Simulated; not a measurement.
Fl, 114 electrons, occupied as [Rn] 5f14 6d10 7s2 7p2 (a chosen configuration; the ground configuration is not known). Calculated with a radial shooting solver on a logarithmic mesh with Libxc functionals: Dirac Kohn-Sham, XLYP, spin-unpolarised, spherical densities, point nucleus; open shells fill j = l - 1/2 first.

X-ray form factor f0, the Fourier transform of the density (f0(0) = 114):

sin(theta)/lambda (1/angstrom),f0 (electrons)
0.05,112.505
0.1,108.584
0.15,103.362
0.2,97.754
0.25,92.270
0.3,87.131
0.4,78.055
0.5,70.399
0.6,63.873
0.8,53.438
1,45.700
1.25,38.706
1.5,33.558
2,25.780

The calculation behind this took 0.33 s of wall time on one thread of Intel Xeon Platinum 8488C. The host was shared with other jobs, which can slow a run.
